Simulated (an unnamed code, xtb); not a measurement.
One start, two levels: C4H7F (intended: SMILES C/C=C(/C)F), torsions set: H6-C1-C2-C3 = 0 deg, F5-C3-C4-H10 = -120 deg.

```xyz
12

C      0.0333     1.7648    -0.7766
C      0.4587     0.4655    -0.1637
C     -0.4342    -0.4769     0.1717
C      0.0146    -1.7687     0.7834
F     -1.7630    -0.2714    -0.0398
H     -1.0713     1.7885    -0.8875
H      0.3602     2.6115    -0.1366
H      0.4961     1.8750    -1.7796
H      1.5181     0.2935     0.0086
H      0.5491    -1.5707     1.7361
H      0.7028    -2.2972     0.0902
H     -0.8646    -2.4138     0.9939
```
Charge 0, spin multiplicity 1.

With GFN2-xTB (xtb) the first stationary point (first-order saddle, 125i cm⁻¹; Cs, probably held by the symmetry of the start) lies 2.98 kcal/mol below the start; after following the imaginary mode down by a further 0.89 kcal/mol, the intended bonds are there; point group Cs.

Problem. What does PBE0-D3(BJ)/def2-TZVP, restricted (unnamed code) give from the same start?

Solution. The same connectivity: the first stationary point (first-order saddle, 214i cm⁻¹; Cs, probably held by the symmetry of the start) lies 3.71 kcal/mol below the start; after following the imaginary mode down by a further 2.52 kcal/mol, the intended bonds are there; point group Cs.
Bond lengths (Å): C1–C2 1.489, C1–H6 1.090, C1–H7 1.094, C1–H8 1.094, C2–C3 1.324, C2–H9 1.085, C3–C4 1.480, C3–F5 1.352, C4–H10 1.089, C4–H11 1.094, C4–H12 1.094; angles (°): C2–C1–H6 111.4, C2–C1–H7 111.0, C2–C1–H8 111.0, H6–C1–H7 108.2, H6–C1–H8 108.2, H7–C1–H8 106.8, C1–C2–C3 125.5, C1–C2–H9 118.4, C3–C2–H9 116.1, C2–C3–C4 128.5, C2–C3–F5 119.7, C4–C3–F5 111.8, C3–C4–H10 110.5, C3–C4–H11 110.5 (the first ones only).  Bonds are judged by distance (1.2 times the sum of covalent radii, 1.32 for bridging hydrogen, 1.5 where pieces are held stiffly; atoms across a flat four-ring of two O, N, S or halogen bridges, and doubly bridged s-block atoms, are not joined).
